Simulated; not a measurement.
Kinetic energies: the exact non-interacting value of the Kohn-Sham orbitals and orbital-free approximations, as 100 (|E| - |E exact|)/|E exact|, negative where the magnitude is too small. Species: Rf2+ [Rn] 5f14 7s2; Se+ [Ar] 3d10 4s2 4p3. Calculated with a radial shooting solver on a logarithmic mesh with Libxc functionals: non-relativistic Kohn-Sham, exchange-only B88, spin-polarised, spherical densities, point nucleus. Every spin shell is full or empty, so the densities are truly spherical. Functionals are evaluated on that one density, not self-consistently.

functional,Rf2+,Se+
exact (hartree),34336.1,2399.66
Thomas-Fermi,-4.23,-6.02
von Weizsacker,-67.60,-52.72
TF + vW/9,-0.63,-0.76
TF + vW/5,+2.25,+3.44
LC94,+0.04,0.00
APBEK,+0.06,+0.08
revAPBEK,+0.18,+0.30
Perdew 92,-0.62,-0.75
Thakkar,-0.84,-0.50
Pearson,-0.76,-1.13
PG1,+11.22,+17.61
DePristo-Kress,-0.19,-0.11
Ernzerhof,-0.45,-0.41

Of two timed runs behind this, the shorter needed 0.19 s of wall time and the longer 0.35 s, on one thread (processor not recorded).
